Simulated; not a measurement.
Pt II, configuration [Xe] 4f14 5d8.5 6p0.5 (fractional occupations, a model configuration).

All-electron calculation, Dirac Kohn-Sham, LDA (Slater exchange, Perdew-Zunger correlation), spin-unpolarised, spherical densities, finite nucleus; open shells fill j = l - 1/2 first; Fermi nuclear charge, rms radius 5.427 fm. Program: a radial shooting solver on a logarithmic mesh with Libxc functionals.

Energy parts (Ry):
part                       energy
total                 -36864.2381
kinetic                42138.9596
electron-nucleus      -92627.0639
Hartree                14316.7293
exchange-correlation    -692.8632

Orbitals (lengths in bohr, moments of r in powers of bohr; <r^-3> diverges for s and p1/2; r(max) is where P^2 peaks):
orbital,occ.,eigenvalue (Ry),<r^-3>,r(max),<1/r>
1s1/2,2,-5749.014,-,0.01063,93.82
2s1/2,2,-1009.979,-,0.06148,23.02
2p1/2,2,-968.6536,-,0.04533,22.99
2p3/2,4,-841.7223,19600,0.05260,18.86
3s1/2,2,-237.7713,-,0.1730,8.448
3p1/2,2,-219.1031,-,0.1615,8.368
3p3/2,4,-191.2081,4530,0.1763,7.291
3d3/2,4,-159.8854,790.3,0.1374,7.191
3d5/2,6,-153.8672,658.9,0.1414,6.944
4s1/2,2,-51.63361,-,0.3905,3.573
4p1/2,2,-43.70227,-,0.3888,3.466
4p3/2,4,-37.04046,1083,0.4196,3.089
4d3/2,4,-23.99285,168.7,0.4130,2.885
4d5/2,6,-22.75373,137.5,0.4226,2.797
5s1/2,2,-8.24554,-,0.8692,1.437
4f5/2,6,-6.06681,27.98,0.3820,2.408
4f7/2,8,-5.81264,26.59,0.3867,2.373
5p1/2,2,-5.70215,-,0.9203,1.310
5p3/2,4,-4.59036,177.1,1.002,1.171
5d3/2,4,-1.25435,14.85,1.233,0.8357
5d5/2,4.5,-1.14942,11.56,1.275,0.8004
6p1/2,0.5,-0.61601,-,2.776,0.3789
6p3/2,0,-0.53593,12.68,3.083,0.3409

The highest occupied level is 6p1/2 at -8.381 eV. The density falls to 0.001 e/bohr^3 at r = 4.07 bohr. Summed over all electrons, <r^2> = 52.43 bohr^2, which gives a Langevin (diamagnetic) susceptibility term of -41.5 x 10^-6 cm^3/mol.

Time and hardware: the calculation behind this took 0.23 s (wall time) on one thread (processor not recorded).
